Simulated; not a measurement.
Values are calculated unless marked as measured or tabulated.
Correlation energies from several functionals, in hartree. Species: Re2+ [Xe] 4f14 5d5; Sb4+ [Kr] 4d10 5s1; Bh [Rn] 5f14 6d5 7s2. Level of theory: non-relativistic Kohn-Sham, exchange-only LDA, spin-polarised, spherical densities, point nucleus (a radial shooting solver on a logarithmic mesh with Libxc functionals). Every spin shell is full or empty, so the densities are truly spherical. Functionals are evaluated on that one density, not self-consistently.

| functional | Re2+ | Sb4+ | Bh |
|---|---|---|---|
| PW92 | -7.5848 | -4.6699 | -11.537 |
| VWN5 | -7.6170 | -4.6907 | -11.582 |
| PZ | -7.5843 | -4.6679 | -11.548 |
| Wigner | -3.8525 | -2.5226 | -5.7063 |
| PBE | -4.4306 | -2.5894 | -6.9731 |
| LYP | -3.9361 | -2.4519 | -5.9035 |
| P86 | -4.9749 | -2.9301 | -7.8038 |
| OP (B88) | -3.8522 | -2.3918 | -5.8148 |
| TPSS | -4.4251 | -2.5897 | -6.9661 |
| revTPSS | -4.4614 | -2.6167 | -7.0163 |
| SCAN | -4.4741 | -2.5741 | -7.0485 |
| r2SCAN | -4.4882 | -2.5880 | -7.0504 |
| B95 | -5.4914 | -3.1848 | -8.7225 |
| Tao-Mo | -4.3271 | -2.5038 | -6.8486 |

Timing: 3 timed runs behind this took 0.3 to 0.51 s of wall time each, on one thread (processor not recorded).
